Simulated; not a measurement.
Reaction (redistribution): `C[SiH](S)O[SiH3]` + `B[Si](C)(F)Cl` → `[SiH3]O[SiH](S)Cl` + `B[Si](C)(C)F`

Calculated with an electronic-structure code (gas phase, PBE0-D4/def2-TZVP geometries, no zero-point term in ΔE). CCSD(T)/CBS adds triple-zeta CCSD(T) − MP2 to the extrapolated MP2 energy (def2 sets, frozen cores). Functionals use def2-TZVPP. B3LYP here is the variant with VWN-RPA as its local correlation; programs differ in this. Each species was taken in one conformer, which may not be the lowest.

```csv
level,ΔE (kJ/mol),difference from CCSD(T)/CBS
PBE-D4,16.7,2.5
r2SCAN-D4,17.1,2.9
PBE0-D4,16.0,1.8
B3LYP-D4,15.7,1.5
ωB97X-V,15.0,0.8
ωB97M-V,15.5,1.3
B2PLYP,14.9,0.7
PBE,16.2,2.0
r2SCAN,16.9,2.7
PBE0,15.6,1.4
B3LYP,14.8,0.6
HF/def2-TZVPP,13.7,-0.5
MP2/def2-TZVPP,15.3,1.1
SCS-MP2/def2-TZVPP,14.5,0.3
CCSD/def2-TZVPP,14.2,0.0
CCSD(T)/def2-TZVPP,14.7,0.5
HF/def2-QZVPP,13.3,-0.9
MP2/def2-QZVPP,14.8,0.6
SCS-MP2/def2-QZVPP,14.1,-0.1
HF/CBS(def2),13.2,-1.0
MP2/CBS(def2),14.7,0.5
CCSD/CBS(def2),13.7,-0.5
CCSD(T)/CBS,14.2,0
```

Largest T1 diagnostic among the species: 0.011.

CCSD(T)/CBS has its own doubt, a few kJ/mol and more with outer-core shells, so smaller differences from it don't rank the levels.

Wall times of runs on species here (10 to 13 atoms): PBE-D4/def2-TZVPP single point (4 runs), 2.2 to 4.2 s each; CCSD(T)/def2-TZVPP single point (4 runs), 2.4 to 6.6 min each. They ran on 4 threads of Arm Neoverse V1 or Arm Neoverse V2. The hosts were shared, and the program was a development build.
